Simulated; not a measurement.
The flerovium ion Fl36+, 78 electrons, occupied as [Xe] 4f14 5d10 (not the ground configuration). Calculated with a radial shooting solver on a logarithmic mesh with Libxc functionals: scalar-relativistic Kohn-Sham, BLYP, spin-polarised, spherical densities, point nucleus.

Unscreened Slater integrals over Kohn-Sham orbitals (hartree). They are taken over the spin-up orbitals. Empty in this configuration: 6s.

\begin{tabular}{lr}
integral & value \\ \hline
F0(5d,5d) & 1.7211 \\
F2(5d,5d) & 0.90817 \\
F4(5d,5d) & 0.62961 \\
F0(5d,5p) & 1.7846 \\
F2(5d,5p) & 0.94010 \\
G1(5d,5p) & 1.1861 \\
G3(5d,5p) & 0.75683 \\
F0(5d,5s) & 1.8788 \\
G2(5d,5s) & 0.79928 \\
F0(5d,4f) & 2.1440 \\
F2(5d,4f) & 0.65724 \\
F4(5d,4f) & 0.33472 \\
G1(5d,4f) & 0.18160 \\
G3(5d,4f) & 0.19894 \\
G5(5d,4f) & 0.17028 \\
F0(5d,6s) & 1.3904 \\
G2(5d,6s) & 0.26156 \\
F0(5p,5p) & 1.8594 \\
F2(5p,5p) & 0.99600 \\
F0(5p,5s) & 1.9718 \\
G1(5p,5s) & 1.2116 \\
F0(5p,4f) & 2.2743 \\
F2(5p,4f) & 0.74800 \\
G2(5p,4f) & 0.21584 \\
G4(5p,4f) & 0.20650 \\
F0(5p,6s) & 1.4184 \\
G1(5p,6s) & 0.17900 \\
F0(5s,5s) & 2.1221 \\
F0(5s,4f) & 2.5263 \\
G3(5s,4f) & 0.30965 \\
F0(5s,6s) & 1.4618 \\
G0(5s,6s) & 0.10199 \\
F0(4f,4f) & 3.7415 \\
F2(4f,4f) & 1.9796 \\
F4(4f,4f) & 1.2911 \\
F6(4f,4f) & 0.94442 \\
F0(4f,6s) & 1.5983 \\
G3(4f,6s) & 0.083405 \\
F0(6s,6s) & 1.2310 \\
\end{tabular}

Cost: the run behind this needed 0.42 s of wall time on one thread (processor not recorded).
